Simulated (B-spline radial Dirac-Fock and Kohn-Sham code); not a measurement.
Ionisation of each subshell: Pa

System: atomic protactinium in the configuration [Rn] 5f1 6d2 7s2 (not the ground configuration); nuclear rms radius 5.6995 fm (A = 231).

Model: relaxed Dirac-Fock hole states (ΔSCF) with Breit and QED corrections and a finite nucleus. Program: a radial B-spline solver. Correlation energy is missing from these numbers. Energies are counted from the vacuum level.

All terms are in eV, carry their sign (relaxation lowers the binding energy) and add up to the binding energy; ⟨r⟩ is the mean radius of the orbital in the initial state.

```
subshell  −ε (Koopmans)  relaxation    Gaunt  retardation  self-energy  vacuum polarisation  binding energy  ⟨r⟩ (bohr)
       K       113415.8     -104.59  -511.17        49.28      -326.47                80.27        112603.1       0.014
      L1        21284.3      -62.97   -61.61         4.74       -52.91                12.51         21124.1       0.057
      L2        20488.7      -68.74  -104.19        10.07        -4.30                 1.39         20323.0       0.047
      L3        16859.2      -62.86   -66.41        15.71        -4.79                -0.38         16740.4       0.057
      M1         5439.1      -35.91   -12.00         0.90       -12.41                 2.91          5382.6       0.149
      M2         5078.6      -37.49   -20.45         1.62        -1.30                 0.35          5021.4       0.141
      M3         4236.0      -34.25   -12.54         3.14        -1.24                -0.12          4191.0       0.159
      M4         3666.1      -37.93    -9.06         0.87         0.83                -0.14          3620.7       0.137
      M5         3495.5      -36.86    -6.30         0.95         0.39                -0.13          3453.6       0.143
      N1         1424.1      -17.00    -2.64         0.19        -3.26                 0.77          1402.2       0.325
      N2         1261.2      -17.14    -4.65         0.35        -0.26                 0.08          1239.5       0.324
      N3         1039.9      -15.45    -2.53         0.73        -0.25                -0.04          1022.4       0.359
      N4          778.7      -15.70    -1.37         0.10         0.27                -0.05           762.0       0.357
      N5          737.6      -15.19    -0.72         0.13         0.16                -0.04           721.9       0.367
      N6          393.5      -15.93     0.21        -0.11         0.23                -0.04           377.8       0.359
      N7          383.0      -15.66     0.50        -0.10         0.19                -0.03           367.9       0.364
      O1          331.3       -7.35    -0.50         0.02        -0.76                 0.18           322.9       0.686
      O2          266.1       -7.11    -0.90         0.05        -0.02                 0.01           258.1       0.716
      O3          214.7       -6.38    -0.41         0.14        -0.02                -0.02           208.1       0.790
      O4          115.6       -5.73    -0.08        -0.01         0.09                -0.02           109.9       0.889
      O5          107.8       -5.52     0.03         0.00         0.07                -0.01           102.4       0.917
    O6,7          11.17       -3.11     0.14        -0.02         0.05                -0.01            8.21       1.457
      P1          58.85       -2.56    -0.07         0.00        -0.14                 0.03           56.10       1.518
      P2          37.64       -2.32    -0.13         0.00         0.01                 0.00           35.20       1.683
      P3          28.27       -1.88    -0.04         0.02         0.01                -0.01           26.37       1.902
    P4,5           5.99       -0.74     0.01         0.00         0.02                 0.00            5.27       3.087
      Q1           5.81       -0.28    -0.01         0.00        -0.01                 0.00            5.51       4.228
```

For the deepest level, K (1s), the Breit terms make up -0.410 % of the binding energy, QED -0.219 % and orbital relaxation -0.093 %.

Values without a named source are computed, but for edge energies of neutral atoms, which are taken from tables.
